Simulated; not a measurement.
cis-WO2(acac)2 (C₁₀H₁₄O₆W), 31 atoms. Hardware: 2 threads of AMD EPYC 7R13 on a shared host and a share (18 GiB) of an NVIDIA H100 80GB HBM3.

In the def2 sets W takes a core potential; there is no spin–orbit coupling. Correlated methods freeze 16 core orbitals; core or outer-core shells of W are correlated, in sets that lack core-valence functions. Single mean-field runs in def2-TZVP are fitted with def2-universal-jkfit.

**Question.** How many basis functions does each of these runs have, and roughly what does it cost? PBE-D4/def2-TZVP, charge 0 singlet, energy and forces, from earlier orbitals; PBE-D4/def2-SVP, charge 0 singlet, relaxation, 17 steps; LC-ωPBE/def2-TZVP, charge 0 singlet, energy, from earlier orbitals; PBE0-D4/def2-TZVP, charge -1 doublet, energy, from earlier orbitals; PBE0-D4/def2-TZVP, charge 0 singlet, energy and forces, from earlier orbitals; r2SCAN-D4/def2-TZVP, charge 0 singlet, energy, from earlier orbitals; PBE0-D4/def2-TZVP, charge 1 doublet at the geometry of the charge 0 singlet, energy; B2PLYP/def2-TZVP, charge 1 doublet at the geometry of the charge 0 singlet, energy, from earlier orbitals; RPA@PBE/def2-TZVP, charge 0 singlet, energy, from earlier orbitals; ωB97M-V/def2-TZVP, charge 0 singlet, energy, from earlier orbitals; PBE-D4/def2-SVP, charge -1 doublet, relaxation, 5 steps; PBE-D4/def2-TZVP, charge 1 doublet at the geometry of the charge 0 singlet, energy, from earlier orbitals.

**Answer.** Other jobs shared the machine, so times can vary by a factor of up to 3. A dash marks memory too small to be measured apart from the calling script's.

```
                                                                                                      run  functions  fitting or Cholesky vectors  wall time  peak host memory (GiB)
                                      PBE0-D4/def2-TZVP, charge -1 doublet, energy, from earlier orbitals        620                         1691        6 s                     1.1
PBE-D4/def2-TZVP, charge 1 doublet at the geometry of the charge 0 singlet, energy, from earlier orbitals        620                         1691       10 s                     1.1
                                       LC-ωPBE/def2-TZVP, charge 0 singlet, energy, from earlier orbitals        620                         1691       12 s                       –
B2PLYP/def2-TZVP, charge 1 doublet at the geometry of the charge 0 singlet, energy, from earlier orbitals        620                         1691       13 s                     2.9
                      PBE0-D4/def2-TZVP, charge 1 doublet at the geometry of the charge 0 singlet, energy        620                         1691       14 s                     1.2
                            PBE0-D4/def2-TZVP, charge 0 singlet, energy and forces, from earlier orbitals        620                         1691       15 s                     1.2
                                     r2SCAN-D4/def2-TZVP, charge 0 singlet, energy, from earlier orbitals        620                         1691       15 s                       –
                             PBE-D4/def2-TZVP, charge 0 singlet, energy and forces, from earlier orbitals        620                         1691       18 s                       –
                                       RPA@PBE/def2-TZVP, charge 0 singlet, energy, from earlier orbitals        620                         4289       19 s                     4.2
                                       ωB97M-V/def2-TZVP, charge 0 singlet, energy, from earlier orbitals        620                         1691       21 s                     1.2
                                                  PBE-D4/def2-SVP, charge -1 doublet, relaxation, 5 steps        326                         3557       23 s                       –
                                                  PBE-D4/def2-SVP, charge 0 singlet, relaxation, 17 steps        326                         3557    1.8 min                       –
```
